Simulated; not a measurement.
Start from `NB(S)O[SiH3]` and change one element to get `COB(N)S`.

PBE0-D4/def2-TZVP geometries, multiplicity 1. Each molecule was computed in one conformer, which needn't be the lowest.

| property | `NB(S)O[SiH3]` |
| --- | --- |
| HOMO energy (ωB97M-V/def2-TZVPP) / eV | -9.44 |
| HOMO energy (PBE/def2-TZVPP) / eV | -5.95 |
| HOMO–LUMO gap (B3LYP/def2-TZVPP) / eV | 6.73 |
| HOMO–LUMO gap (PBE0/def2-TZVPP) / eV | 7.24 |
| HOMO–LUMO gap (PBE/def2-TZVPP) / eV | 5.10 |
| HOMO energy (PBE0/def2-TZVPP) / eV | -7.22 |

(1) Give the same properties after the change, and the shifts. (Best estimate.)

## Answers

(1) The calculation gave: 
```
                             property  `COB(N)S`  shift
HOMO energy (ωB97M-V/def2-TZVPP) / eV      -9.30   0.14
    HOMO energy (PBE/def2-TZVPP) / eV      -5.78   0.17
HOMO–LUMO gap (B3LYP/def2-TZVPP) / eV       7.15   0.42
 HOMO–LUMO gap (PBE0/def2-TZVPP) / eV       7.72   0.48
  HOMO–LUMO gap (PBE/def2-TZVPP) / eV       5.55   0.45
   HOMO energy (PBE0/def2-TZVPP) / eV      -7.07   0.15
```

With PBE0 the HOMO rises by 0.15 eV and the LUMO rises by 0.63 eV, so the gap widens by about 0.48 eV. PBE moves the HOMO by 0.17 eV and ωB97M-V by 0.14 eV.

B3LYP here is the variant with VWN-RPA as its local correlation; programs differ in this.

Positive LUMOs are unbound, so they and the gaps depend on the basis.

Wall times of runs on species here (11 atoms): PBE0-D4/def2-TZVPP single point (2 runs), 2.9 to 4.8 s each on 2 to 4 threads; PBE0-D4/def2-TZVP vibrational analysis (2 runs), 53 s to 2.3 min each on 2 to 4 threads, plus one NVIDIA H100 GPU for one of the runs. They ran on AMD EPYC 7R13 or Arm Neoverse V1. The hosts and some GPUs were shared, so the times are rough. The program was a development build.
